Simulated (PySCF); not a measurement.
A computed series M(NC)3

Computed with PySCF 2.14.0, r2SCAN, def2-SVP on the ligands, density fitting, scalar-relativistic core potentials, no spin-orbit coupling, vacuum. Each member is relaxed from one template within its symmetry. Distances are means of the shortest metal–ligand contacts, charges and spins Mulliken's; removal energies are rigid, with the ligand's formal charge and no counterpoise, so too large; for an anion taken off a cation in vacuum most of it is the attraction of opposite charges, and multiply charged cations can part far more cheaply with an electron moved from ligand to metal. lcecp potentials hold a fixed number of 4f electrons in the core, out of states, spins and gaps. Ligands: NC cyanide bound by N.

```
metal      basis on the metal  point group  M–NC (Å)  charge on M (e)  removal of one NC (eV)  unstable modes (below −25 cm⁻¹)
   La     def2-SVP with ECP46          D3h     2.355             1.39                    8.41                        not given
   Ce  lcecp-1-SVP with ECP47          D3h     2.324             1.48                    8.48                        not given
   Gd  lcecp-1-SVP with ECP53          D3h     2.232             1.40                    8.86                        not given
   Dy  lcecp-1-SVP with ECP55          D3h     2.204             1.38                    8.99                        not given
```

Problem. What does the calculation give for Eu, lcecp-1-SVP with ECP52?

Solution. point group: D3h, M–NC (Å): 2.245, charge on M (e): 1.40, removal of one NC (eV): 8.81, unstable modes (below −25 cm⁻¹): not given.
```xyz
7

Eu    0.0000    0.0000    0.0000
N     2.2447    0.0000    0.0000
C     3.4359   -0.0001    0.0000
N    -1.1223    1.9440    0.0000
C    -1.7179    2.9756    0.0000
N    -1.1224   -1.9440    0.0000
C    -1.7180   -2.9755    0.0000
```

From Ce to Dy the M–NC distance shrinks by 0.12 Å, the lanthanide contraction, and the energy to remove one NC rises by 0.50 eV.

One start shape was tried for each, so a minimum needn't be the lowest isomer.

Timing: 15 timed runs behind this (inputs of 7 atoms) took 1.6 to 40 s of wall time each (median 24 s), on 2 threads of various AMD EPYC, Arm Neoverse and Intel Xeon processors. The hosts were shared with other jobs.
